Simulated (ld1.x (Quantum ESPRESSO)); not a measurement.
## Pseudopotential generation for uranium (U): ultrasoft, PBEsol, scalar-relativistic.

U (Z = 92), ultrasoft, made with ld1.x (Quantum ESPRESSO) 7.5 (PBEsol, scalar-relativistic). Core [Xe] 4f14 5d10, reference 5f3 6s2 6p6 6d1 7s0 7p0 (charge +2). Waves: 6s (bound): rcut 2.25, rcutus 2.65 bohr; 7s (bound, empty): rcut 2.25, rcutus 2.65 bohr; 6p (bound): rcut 2.65, rcutus 3.65 bohr; 7p (bound, empty): rcut 2.65, rcutus 3.65 bohr; 6d (bound): rcut 2.30, rcutus 3.15 bohr; 6d channel at 0.7 Ry: rcut 2.30, rcutus 3.15 bohr; 5f (bound): rcut 1.60, rcutus 1.70 bohr; 5f channel at -0.85 Ry: rcut 1.60, rcutus 1.70 bohr. Local part: all-electron potential smoothed inside 2.00 bohr (lloc = -2). Core correction: none. Augmentation charge: built from norm-conserving waves at rcut, not smoothed further.

**Question.** Does the generator finish with these settings?

**Answer.** No. ld1.x (Quantum ESPRESSO) 7.5 stopped with "run_pseudo: Errors in PS-KS equation": the pseudo-atom solver did not find the valence states with the expected number of nodes, which is the usual sign of a ghost state. Before that it printed "Warning: n=3, l=2 expected 0 nodes, found 1".

The run behind this lasted 1.6 s of wall time on one thread (processor not recorded).
